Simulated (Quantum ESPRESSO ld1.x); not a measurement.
Fm LXVIII, 33 electrons, occupied as [Ar] 3d10 4s2 4p3.

Calculated with ld1.x of Quantum ESPRESSO 7.5: Dirac Kohn-Sham, PBE, spin-unpolarised, spherical densities, point nucleus; open shells are shared between the two j in proportion to 2j + 1.

Energy parts (eV):
total: -840729
kinetic: 1119437
electron-nucleus: -2080097
Hartree: 130439
exchange-correlation: -10508

Orbitals (lengths in bohr, moments of r in powers of bohr; <r^-3> diverges for s and p1/2; r(90%) holds 90 % of the orbital's charge):
orbital  occ.  eigenvalue (eV)  r(90%)  <r^-3>
1s1/2       2          -146937  0.0224       -
2s1/2       2         -31816.6  0.0786       -
2p1/2       2         -30903.0  0.0675       -
2p3/2       4         -25025.1  0.0826   48270
3s1/2       2         -11225.5   0.188       -
3p1/2       2         -10829.0   0.180       -
3p3/2       4         -9389.58   0.206   13040
3d3/2       4         -8816.57   0.182    2344
3d5/2       6         -8535.59   0.189    1714
4s1/2       2         -5487.31   0.359       -
4p1/2       1         -5311.45   0.355       -
4p3/2       2         -4807.33   0.392    4794
4d3/2       0         -4558.20   0.379   874.1
4d5/2       0         -4457.56   0.388   627.4
5s1/2       0         -3244.48   0.589       -

The highest occupied level is 4p3/2 at -4807.3 eV. For comparison, the ionisation energy in NIST's Atomic Spectra Database is 4840 eV (theoretical). In exact Kohn-Sham theory the highest level is minus the ionisation energy, but local and semilocal functionals leave it too shallow, through self-interaction and a potential that decays too fast; potentials with the right tail come closer.

Run on one thread of a shared host, so times are rough (Intel(R) Xeon(R) Processor @ 2.60GHz): 0.68 s of CPU time, 0.72 s wall, 19 iterations on 2153 mesh points.

Beside tabulated values, note that spin-unpolarised runs miss the spin-polarisation part of the exchange energy of open shells.
